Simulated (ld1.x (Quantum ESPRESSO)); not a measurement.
# Cm: RRKJ pseudisation with LDA (PZ), scalar-relativistic reference atom.

The input file (ld1.x (Quantum ESPRESSO) 7.5):

```
&input
   title='Cm', zed=96., rel=1, dft='PZ', iswitch=3,
   config='[Rn] 5f7 6d1 7s2 7p0',
   nld=3, rlderiv=3.40, eminld=-6.0, emaxld=5.0, deld=0.02
 /
 &inputp
   pseudotype=2, tm=.false., rho0=0.001, lloc=0,
   nlcc=.true., new_core_ps=.true.,
   file_pseudopw='Cm.UPF', file_wfcaegen='ae.wfc', file_wfcncgen='nc.wfc', file_beta='beta', file_chi='chi'
 /
3
6P  2  1   6.00   0.00  2.25  2.25  0.0
6D  3  2   1.00   0.00  3.15  3.15  0.0
6S  1  0   2.00   0.00  2.40  2.40  0.0
 &test
   configts(1)='6s2 6p6 6d1 7s2 7p0'
 /
```

Command:

```bash
ld1.x < Cm.in > Cm.out
```

Resulting log (shortened: banner, matrices, multipoles, cross overlaps and the repeated all-electron block are left out):

```
[... start of the log left out ...]
     s(5P/5P) =  1.000000  <r> =   0.6921  <r2> =    0.5375  r(max) =   0.6526
     s(4D/4D) =  1.000000  <r> =   0.3353  <r2> =    0.1292  r(max) =   0.3082
     s(6S/6S) =  1.000000  <r> =   1.3421  <r2> =    2.0131  r(max) =   1.2345
     s(5D/5D) =  1.000000  <r> =   0.8044  <r2> =    0.7346  r(max) =   0.7303
     s(4F/4F) =  1.000000  <r> =   0.3276  <r2> =    0.1250  r(max) =   0.2653
     s(6P/6P) =  1.000000  <r> =   1.6829  <r2> =    3.1950  r(max) =   1.4891
     s(5F/5F) =  1.000000  <r> =   1.2318  <r2> =    1.8805  r(max) =   0.9145
     s(6D/6D) =  1.000000  <r> =   3.1701  <r2> =   12.2565  r(max) =   2.2494
     s(7S/7S) =  1.000000  <r> =   3.7907  <r2> =   16.2886  r(max) =   3.2322
     s(7P/7P) =  1.000000  <r> =   5.8255  <r2> =   39.0976  r(max) =   4.7619

     ------------------------ End of All-electron run ------------------------

     --------------------- Generating NC pseudopotential ---------------------

      Generating local pot.: lloc=0, matching radius rcloc =   2.4000

      Computing core charge for nlcc:

       r > 1.19 : true rho core
      Core charge pseudized with two Bessel functions
      Integrated core pseudo-charge :  30.71

      Wfc   6P  rcut= 2.249  Estimated cut-off energy=       35.99 Ry
      This function has    0 nodes for 0 < r <    2.249

      Wfc   6D  rcut= 3.113  Estimated cut-off energy=       24.01 Ry
      This function has    0 nodes for 0 < r <    3.113
           2        1296        1295   100.54966741267282

 %%%%%%%%%%%%%%%%%%%%%%%%%%%%%%%%%%%%%%%%%%%%%%%%%%%%%%%%%%%%%%%%%%%%%%%%%%%%%%
     Error in routine compute_chi (1):
     n is too large
 %%%%%%%%%%%%%%%%%%%%%%%%%%%%%%%%%%%%%%%%%%%%%%%%%%%%%%%%%%%%%%%%%%%%%%%%%%%%%%

     stopping ...
```

The run stopped because near the origin the numerical χ = (ε − T − V_loc)φ did not join its small-r series within 0.05 bohr.

The run took about 0.24 s on one core of a shared server CPU.
